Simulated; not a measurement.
Values are calculated unless marked as measured or tabulated.
Md3+, configuration [Rn] 5f12 (the NIST ground configuration). Code: a radial shooting solver on a logarithmic mesh with Libxc functionals. Model: scalar-relativistic Kohn-Sham, BLYP, spin-unpolarised, spherical densities, finite nucleus; Fermi nuclear charge, rms radius 5.89 fm (estimated from 0.836 A^(1/3) + 0.57 fm).

Normalised radial functions P(r) = r R(r), r in bohr:

r,5f
0.00213,0.0000
0.00248,0.0000
0.002864,0.0000
0.003308,0.0000
0.00382,0.0000
0.004447,0.0000
0.005136,0.0000
0.005931,0.0000
0.00685,0.0001
0.007975,0.0001
0.00921,0.0002
0.01064,0.0003
0.01228,0.0005
0.01419,0.0009
0.01651,0.0015
0.01907,0.0025
0.02203,0.0040
0.02544,0.0065
0.02961,0.0106
0.0342,0.0167
0.0395,0.0260
0.04562,0.0398
0.0531,0.0611
0.06133,0.0898
0.07083,0.1288
0.0818,0.1798
0.09523,0.2472
0.11,0.3221
0.127,0.4028
0.1467,0.4801
0.1708,0.5431
0.1972,0.5678
0.2278,0.5409
0.263,0.4486
0.3038,0.2858
0.3536,0.0452
0.4084,-0.2260
0.4717,-0.5063
0.5447,-0.7579
0.6341,-0.9540
0.7323,-1.0518
0.8458,-1.0614
0.9768,-0.9964
1.137,-0.8719
1.313,-0.7266
1.517,-0.5756
1.752,-0.4339
2.039,-0.3045
2.355,-0.2055
2.72,-0.1302
3.141,-0.0767
3.656,-0.0396
4.223,-0.0188
4.877,-0.0078

5f: eigenvalue -35.586 eV, 1 radial node at r = 0.363 bohr, <r> = 1.03 bohr, 90 % of the charge inside 1.64 bohr.

The calculation behind this took 0.24 s on one thread of Arm Neoverse N1. The host was shared with other jobs.
